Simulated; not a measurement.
Consider the ligand exchange at a Ti–C bond: `[CH3][Ti]([OH])([Cl])[Cl]` + NH₃ → `[NH2][Ti]([OH])([Cl])[Cl]` + CH₄.

Calculated with an electronic-structure code (gas phase, PBE0-D4/def2-TZVP geometries, no zero-point term in ΔE). CBS: MP2 limit from def2 TZ/QZ plus the TZ coupled-cluster correction, frozen cores. This one scheme is used for every species. DFT in def2-TZVPP. For Ti outer-core shells are correlated without core-valence functions, which leaves a few kJ/mol of doubt a bond. Scalar relativity is left out up to krypton. Each species was taken in one conformer, which may not be the lowest.

`[CH3][Ti]([OH])([Cl])[Cl]`:

```xyz
9

C     1.220    0.235    0.496
Ti   -0.538    0.076   -0.516
O    -1.543   -0.958    0.481
Cl   -1.319    2.120   -0.693
Cl   -0.038   -0.826   -2.455
H     1.647   -0.765    0.617
H     1.903    0.871   -0.072
H     1.020    0.676    1.477
H    -2.354   -1.429    0.665
```

NH₃:

```xyz
4

N    -0.032    0.158   -0.231
H     0.593    0.592    0.437
H    -0.913    0.004    0.242
H     0.352   -0.754   -0.448
```

`[NH2][Ti]([OH])([Cl])[Cl]`:

```xyz
8

N     0.328   -0.592   -1.261
Ti   -0.113   -0.109    0.468
O    -0.168    1.646    0.486
Cl   -2.061   -0.997    1.009
Cl    1.404   -0.895    1.867
H     0.495    0.067   -2.009
H     0.435   -1.546   -1.580
H    -0.320    2.426    1.019
```

CH₄:

Z-matrix (Å, degrees):
```
C
H 1 1.090
H 1 1.090 2 109.5
H 1 1.090 2 109.5 3 -120.0
H 1 1.090 2 109.5 3 120.0
```

```tsv
level	ΔE (kJ/mol)	difference from CCSD(T)/CBS
revPBE-D4	-108.7	-8.4
CAM-B3LYP-D4	-107.5	-7.2
PBE-QIDH	-105.4	-5.1
PBE	-107.9	-7.6
r2SCAN	-108.3	-8.0
CAM-B3LYP	-107.8	-7.5
LC-ωPBE	-103.5	-3.2
HF/def2-TZVPP	-100.9	-0.6
SCS-MP2/def2-TZVPP	-102.6	-2.3
SCS-MP2/def2-QZVPP	-100.3	0.0
CCSD(T)/CBS	-100.3	0
```

Largest T1 diagnostic among the species: 0.024, so the coupled-cluster value is less sure than usual.

Leaving LDA and LC-ωPBE aside and taking each functional with its dispersion term where it has one, the values, not all of them listed here, spread over 11.3 kJ/mol, from BLYP-D4 to ωB97M-V. In def2-TZVPP, CCSD(T) changes the Hartree–Fock value by −3.6 kJ/mol (the triples alone add −6.3 kJ/mol) and MP2 changes it by −5.6 kJ/mol. From r2SCAN to r2SCAN0 (25 % exact exchange), in def2-TZVPP and without D4, ΔE moves by +4.5 kJ/mol.

CCSD(T)/CBS has its own doubt, a few kJ/mol and more with outer-core shells, so smaller differences from it don't rank the levels.

Wall times of runs on species here (4 to 9 atoms): BLYP-D4/def2-TZVPP single point (4 runs), 0.25 to 2.3 s each; LC-wPBE/def2-TZVPP single point (2 runs), 0.75 to 2.9 s each; CAM-B3LYP-D4/def2-TZVPP single point (4 runs), 0.35 to 4.2 s each; wB97M-V/def2-TZVPP single point (4 runs), 0.9 to 12 s each; PBE0-D4/def2-TZVP relaxation (4 runs), 0.85 to 48 s each; CCSD(T)/def2-TZVPP single point (4 runs), 0.55 s to 3.2 min each. They ran on 2 to 4 threads of AMD EPYC 7R13 or Intel Xeon Platinum 8488C (where recorded). Some hosts were shared, so the times are rough. The program was a development build.
